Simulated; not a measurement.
Og, 118 electrons, occupied as [Rn] 5f14 6d10 7s2 7p6 (a chosen configuration; the ground configuration is not known). All-electron calculation, Dirac Kohn-Sham, exchange-only LDA, spin-unpolarised, spherical densities, finite nucleus; Fermi nuclear charge, rms radius 6.14 fm (estimated from 0.836 A^(1/3) + 0.57 fm). Program: a radial shooting solver on a logarithmic mesh with Libxc functionals.

Normalised radial functions P(r) = r R(r) (large component), r in bohr:

```
   r/bohr * 5f7/2, o 7p3/2 (the largest magnitude, 1.36, reaches the edge; | marks zero, & curves that meet)
 0.001533                             &
 0.002112                             &
 0.002908                             &
 0.004005                             &
 0.005471                             &
 0.007535                             *o
  0.01038                             *o
  0.01429                             *o
  0.01968                             * o
   0.0271                             * o
  0.03732                             |&
  0.05139                            o|  *
  0.07078                           o |     *
  0.09747                           o |          *
   0.1342                             |o              *
   0.1848                             |  o            *
   0.2546                             |o   *
   0.3506                *         o  |
   0.4828  *                       o  |
   0.6648   *                         |  o
   0.9083             *               |     o
    1.251                       *     o
    1.723                    o       *|
    2.372                o            *
    3.267                  o          *
    4.499                      o      *
    6.195                          o  *
    8.532                            o*
```

5f7/2: eigenvalue -145.73 eV, 1 radial node at r = 0.279 bohr, <r> = 0.621 bohr, 90 % of the charge inside 0.923 bohr. 7p3/2: eigenvalue -4.652 eV, 5 radial nodes at r = 0.0453, 0.125, 0.275, 0.567, 1.26 bohr, <r> = 3.02 bohr, 90 % of the charge inside 4.54 bohr.

The run behind this took 0.28 s of wall time on one thread (processor not recorded).
